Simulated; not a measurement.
Molecule: C$_{6}$H$_{11}$S (charge 0, doublet). It need not be the lowest isomer of its formula. 
Coordinates optimised at B3LYP-D3(BJ)/def2-TZVP:
```xyz
18

C     -2.1985    -0.7016     0.2955
C     -1.8639     0.7377     0.1239
C     -0.4580     1.1783     0.3394
C      0.5391     0.2485    -0.3722
C      0.2621    -1.2165    -0.0382
C     -1.1719    -1.6073    -0.4036
S      2.2797     0.7304    -0.0681
H     -2.1988    -0.9570     1.3696
H     -3.2067    -0.9150    -0.0649
H     -2.6496     1.4748     0.0261
H     -0.3054     2.2084     0.0166
H     -0.2157     1.1559     1.4158
H      0.4346     0.3884    -1.4518
H      0.9786    -1.8534    -0.5585
H      0.4234    -1.3699     1.0350
H     -1.3008    -1.5247    -1.4870
H     -1.3523    -2.6522    -0.1406
H      2.2647     0.5226     1.2602
```
Charge 0, spin multiplicity 2.

Basis-set convergence of Hartree-Fock and CCSD(T) correlation energies (hartree) with the program. Correlated levels leave the core frozen unless marked. UHF or UKS for open shells. No spin-orbit coupling. No relativistic terms.

```csv
basis,functions,E(HF),"E(corr, CCSD(T))"
cc-pV(D+d)Z,162,-631.13076,-1.07626
cc-pV(T+d)Z,373,?,?
```

Problem. What belongs in the gaps?

Solution. 
- cc-pV(T+d)Z, E(HF): -631.20566
- cc-pV(T+d)Z, E(corr, CCSD(T)): -1.30348
